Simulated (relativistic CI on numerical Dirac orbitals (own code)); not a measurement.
Method of calculation: Dirac-Coulomb-Breit CI, KLI orbitals optimised for each configuration, model QED (radiative potential, 1s self-energy scaled to tabulated hydrogen-like ionisation energies), unscaled Slater integrals (own radial code, finite nucleus).

The strongest absorption lines from the ground level of an ion, among the configurations computed and to levels below about 38300 eV (vacuum wavelength in nm, gf): 0.03965 (0.21), 0.04911 (0.15), 0.04988 (0.9), 0.05318 (0.29), 0.05470 (0.028), 0.17543 (0.49).

Task: Which ion is it?
A. Md⁹⁵⁺
B. Md⁹⁷⁺
C. Mt¹⁰³⁺
D. Ts¹¹¹⁺

Result: A. Md⁹⁵⁺ has 6 electrons and the ground level 2s²2p² ³P0; the strongest line goes to 2s²2p3d ³D°1. The pattern of lines fixes the number of electrons, and along that sequence the line energies rise steadily with the charge (about as its square where n changes within one kind of shell, about linearly where n is kept but much faster in heavy ions where fine structure, which grows about as Z⁴, sets the gap, and irregularly where shells cross), which fixes Z. Configurations outside the model, such as inner-shell arrays, can give stronger lines. At this charge energies of transitions that change n are usually good to better than 1 %, and those within a shell (Δn = 0) to a few per cent.

LS names give the leading component of a level, which can be under half, so a name can repeat, a term be missing and a line seem to break the LS rules.

Timing: the calculation behind this took 1.4 s of wall time on one thread (processor not recorded).
